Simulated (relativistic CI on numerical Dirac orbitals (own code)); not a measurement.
Radial Dirac CI calculation of Os⁶³⁺.

Command:

```sh
python run_levels.py task.json out
```

Input:

```
atom Os  Z=76  charge=63  electrons=13
nucleus A=192  rms_radius_fm=5.9539
hamiltonian dirac-coulomb  breit=on  qed=off  c_scale=1
orbitals kli  potential=per-configuration
slater_scale 1
correlation none
mixing on
grid step=0.0125 r_max=1.1
scf mixing=0.4 start=green max_iterations=150 tolerance=2e-08 node_fill=0.05
configurations
  [Ne] 3s2 3p
  [Ne] 3s2 3d
end
```

Output:

```
SCF 1: [Ne] 3s2 3p
 iter      energy (Ha)   residual   last orbital (Ha)
    1    -12529.468786   4.76e+00   -300.74663
    2    -12548.851264   2.84e+00   -278.79796
    3    -12559.318464   5.61e-02   -249.15069
    4    -12559.320103   1.28e-02   -249.09111
    5    -12559.321228   1.83e-04   -248.98109
    6    -12559.321240   1.59e-05   -248.98142
    7    -12559.321241   1.08e-06   -248.98130
    8    -12559.321241   8.89e-09   -248.98129
SCF 2: [Ne] 3s2 3d
 iter      energy (Ha)   residual   last orbital (Ha)
    1    -12512.818559   4.79e+00   -294.34554
    2    -12532.776624   2.85e+00   -269.93276
    3    -12543.536387   5.83e-02   -237.19079
    4    -12543.540177   1.08e-02   -237.10776
    5    -12543.540835   8.13e-04   -236.98037
    6    -12543.540900   5.86e-06   -236.97835
    7    -12543.540901   1.23e-06   -236.97831
    8    -12543.540901   3.17e-09   -236.97830
orbital energies (Ha): 1s -2908.7335  2s -662.1264  2p1/2 -644.8370  2p3/2 -586.9642  3s -270.7748  3p1/2 -264.5144  3p3/2 -248.9813
configuration averages (Ha): Dirac-Coulomb, Breit, QED
  3p                          -12559.321241   14.996700    0.000000
  3d                          -12543.540901   14.825465    0.000000
levels: no., configuration, term, J, E (cm-1), weight
   1 3p                     2P*  1/2              0.0  1.00
   2 3p                     2P*  3/2        3345555.2  1.00
   3 3d                     2D   3/2        5205397.7  1.00
   4 3d                     2D   5/2        5956672.9  1.00
lowest total energy -12554.486884 Ha
end: converged
```

Against the reference input this run has: end of the grid at 1.1 bohr, QED terms off, nuclear radius 5.9539 fm. The reference run ends at -12542.316769 Ha with Breit and QED terms. With a changed speed of light or nuclear radius the levels are not those of the real ion, and the QED model is not rescaled.
